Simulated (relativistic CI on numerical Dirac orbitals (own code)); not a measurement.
# One change at a time: Th LXIV

Base calculation: Dirac-Coulomb-Breit CI, KLI orbitals optimised for each configuration, a model potential for QED, unscaled Slater integrals.

Configuration list (outside the closed core [Ne]): 3s2 3p6 3d9, 3s2 3p5 3d10, 3s 3p6 3d10, 3s2 3p6 3d8 4s, 3s2 3p6 3d8 4p, 3s2 3p4 3d10 4s, 3s2 3p6 3d8 4d, 3s2 3p5 3d9 4s, 3s2 3p4 3d10 4p, 3s2 3p6 3d8 4f, 3s2 3p4 3d10 4d, 3s2 3p5 3d9 4p, 3s 3p5 3d10 4s, 3s2 3p6 3d7 4s2, 3s 3p5 3d10 4p, 3s2 3p5 3d9 4d, 3s2 3p6 3d7 4s 4p, 3s 3p6 3d9 4s, 3s2 3p5 3d9 4f, 3s 3p5 3d10 4d, 3s2 3p6 3d8 5s, 3s2 3p6 3d7 4s 4d, 3s2 3p6 3d7 4p2, 3p6 3d10 4s, 3s2 3p6 3d8 5p, 3s2 3p5 3d8 4s2, 3s 3p6 3d9 4p, 3s2 3p6 3d7 4p 4d, 3s2 3p6 3d8 5d, 3p6 3d10 4p, 3s2 3p6 3d8 5f, 3s2 3p5 3d8 4s 4p, 3s2 3p6 3d8 5g, 3s2 3p6 3d7 4d2, 3s 3p6 3d9 4d, 3p6 3d10 4d. Levels of other configurations are missing.

The lowest level and the first level of each name with at least 55 % of one term (blank where a level has no safe partner in the second run):

```
                 Level  Base (eV)  Shift (eV)
    3s2 3p6 3d9 2D_5/2       0.00        0.00
    3s2 3p6 3d9 2D_3/2     170.95       -0.08
  3s2 3p5 3d10 2P°_3/2     673.14       +0.07
  3s2 3p5 3d10 2P°_1/2    1503.80       +0.50
    3s 3p6 3d10 2S_1/2    1834.79       +1.17
 3s2 3p6 3d8 4s 4F_9/2    2614.94       -0.62
 3s2 3p6 3d8 4s 2F_7/2    2619.00       -0.56
 3s2 3p6 3d8 4s 4F_7/2    2785.21       -0.75
 3s2 3p6 3d8 4s 4F_5/2    2786.37       -0.67
3s2 3p6 3d8 4p 2P°_1/2    2791.49       +1.34
 3s2 3p6 3d8 4s 2G_9/2    2803.72       -0.70
 3s2 3p6 3d8 4s 2G_7/2    2804.77       -0.60
 3s2 3p6 3d8 4s 2P_1/2    2807.70       -0.16
3s2 3p6 3d8 4p 2H°_9/2    2939.86       -0.96
```

At this charge energies of transitions that change n are usually good to better than 1 %, and those within a shell (Δn = 0) to a few per cent.

Question: One thing was changed in a second run, which moved the levels as shown. Which?
A. Breit term removed
B. valence Slater integrals scaled by 0.9
C. configuration mixing switched off
D. QED terms removed

Answer: C. Configuration mixing switched off. Without mixing, levels that were pushed by configurations of the same parity and J return to their single-configuration places.

LS names give the leading component of a level, which can be under half, so a name can repeat, a term be missing and a line seem to break the LS rules.

Time and hardware: of two timed runs behind this, the shorter took 3.7 s of wall time and the longer 3.9 s, on one thread (processor not recorded).
